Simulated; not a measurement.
Reactions of C$_{2}$H$_{5}$BrSi (`C=C([SiH3])Br`).

Computed with an electronic-structure code on PBE0-D4/def2-TZVP structures; ΔE is electronic, products minus reactants. CCSD(T)/CBS adds triple-zeta CCSD(T) − MP2 to the extrapolated MP2 energy (def2 sets, frozen cores). This one scheme is used for every species. Functionals use def2-TZVPP. def2 core potentials past Kr. For Br, Sn outer-core shells are correlated without core-valence functions, which leaves a few kJ/mol of doubt a bond. Scalar relativity is left out up to krypton. One conformer a species, not always the lowest.

```tsv
reaction	CCSD(T)/CBS(def2) (kJ/mol)
`C=C([SiH3])Br` + `[SiH3]P` → `[SiH3]P[SiH3]` + `C=CBr`	-22
`C=C([SiH3])Br` + `B[SiH2]N` → `B[SiH2]N[SiH3]` + `C=CBr`	-48
`C=C([SiH3])Br` + `BN[SiH2]F` → `BN([SiH3])[SiH2]F` + `C=CBr`	-33
`C=C([SiH3])Br` + `O[Si](F)(Cl)O[SiH3]` → `F[Si](Cl)(O[SiH3])O[SiH3]` + `C=CBr`	-101
`C=C([SiH3])Br` + `[SiH3]C1=CN1` → `[SiH3]C1=CN1[SiH3]` + `C=CBr`	-19
`C=C([SiH3])Br` + `C#CCO` → `C#CC[SiH3]` + `C=C(O)Br`	-20
`C=C([SiH3])Br` + `BS` → `BSC(=C)[SiH3]` + HBr	?
`C=C([SiH3])Br` + `OB1N[SiH2]1` → `[SiH3]OB1N[SiH2]1` + `C=CBr`	?
`C=C([SiH3])Br` + `[OH][Sn]([OH])([F])[F]` → `[OH][Sn]([F])([F])[SiH3]` + `C=C(O)Br`	?
`C=C([SiH3])Br` + H₂O → `C=C(O)Br` + SiH₄	77
```

Task: Fill in the missing values. (An estimate is asked.)

Result: Computed: `C=C([SiH3])Br` + `BS` → `BSC(=C)[SiH3]` + HBr: -15.3 kJ/mol; `C=C([SiH3])Br` + `OB1N[SiH2]1` → `[SiH3]OB1N[SiH2]1` + `C=CBr`: -90.6 kJ/mol; `C=C([SiH3])Br` + `[OH][Sn]([OH])([F])[F]` → `[OH][Sn]([F])([F])[SiH3]` + `C=C(O)Br`: +45.7 kJ/mol.

Largest T1 diagnostic: 0.015, for `BS`.

Wall-clock times of runs on species here (2 to 13 atoms): PBE0-D4/def2-TZVPP single point (24 runs), 0.2 to 11 s each on 2 to 4 threads, plus one NVIDIA H100 GPU for 2 of the runs; PBE0-D4/def2-TZVP vibrational analysis (17 runs), 0.8 s to 4.3 min each on 2 to 4 threads. They ran on various AMD EPYC, Arm Neoverse and Intel Xeon processors (where recorded). Some hosts and some GPUs were shared, and the program was a development build.
